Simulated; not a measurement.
Consider the redistribution: `C=CCN[SiH2]Cl` + `[SiH3][CH2][GaH2]` → `Cl[SiH2][CH2][GaH2]` + `C=CCN[SiH3]`.

Isolated molecules relaxed with PBE0-D4/def2-TZVP; ΔE leaves out vibrations. CBS: MP2 limit from def2 TZ/QZ plus the TZ coupled-cluster correction, frozen cores. Functionals use def2-TZVPP. B3LYP here is the variant with VWN-RPA as its local correlation; programs differ in this. For Ga outer-core shells are correlated without core-valence functions, which leaves a few kJ/mol of doubt a bond. Scalar relativity is left out up to krypton. One conformer a species, not always the lowest. Close contacts that the SMILES don't draw, and that count in the energies: Ga···Cl 2.78 Å in `Cl[SiH2][CH2][GaH2]`.

```csv
level,ΔE (kJ/mol)
B3LYP-D4,5.5
PBE0,4.8
CCSD/def2-TZVPP,4.8
MP2/def2-QZVPP,2.0
```

Question: What does CCSD(T)/CBS give? (Estimate.)

Answer: The calculation gave: +3.1 kJ/mol. The listed levels differ from it by 2.4, 1.7, 1.7, -1.1 kJ/mol.

Largest T1 diagnostic among the species: 0.012.

In def2-TZVPP, CCSD(T) changes the Hartree–Fock value by −9.1 kJ/mol (the triples alone add −1.8 kJ/mol) and MP2 changes it by −10.2 kJ/mol. The D4 term adds −3.2 kJ/mol with B3LYP and −1.4 kJ/mol with PBE0; it sums over pairs of atoms, weighted by their polarisabilities, and B3LYP, whose exchange is more repulsive, gets the larger term.

CCSD(T)/CBS has its own doubt, a few kJ/mol and more with outer-core shells, so smaller differences from it don't rank the levels.

Wall times of runs on species here (10 to 14 atoms): PBE0-D4/def2-TZVPP single point (4 runs), 4 to 17 s each on 2 to 4 threads, plus one NVIDIA H100 GPU for one of the runs; PBE0-D4/def2-TZVP vibrational analysis (2 runs), 3.2 to 4.2 min each on 2 to 4 threads. They ran on various AMD EPYC and Arm Neoverse processors (where recorded). Some hosts and some GPUs were shared, so the times are rough. The program was a development build.
